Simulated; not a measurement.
CHN, charge +1, doublet (typed; the unrestricted solution is spin-contaminated), at a GFN2-xTB geometry (a state made from the parent by changing its charge; the spin is typed, not shown lowest).

Input for the program:
Input:
```yaml
crystal:
  periodic: [false, false, false]
  atoms:
    - {symbol: C, position_ang: [-0.00000000, -0.00000000, -0.72004593]}
    - {symbol: N, position_ang: [0.00000000, 0.00000000, 0.40993120]}
    - {symbol: H, position_ang: [0.00000000, 0.00000000, 1.45075717]}
basis:
  gaussian:
    orbitals: def2-SVP
hamiltonian:
  xc: hf
total_charge: 1
magnetization: {spin_polarized: true, initial_magnetization: 1}
```

Question: What number of basis functions does the program with HF/def2-SVP give?

Answer: 33

Question: Estimate the <S^2> that HF/def2-SVP returns for this input.

Answer: 1.022

Question: What total energy does HF/def2-SVP give?

Answer: -92.3952 Eh
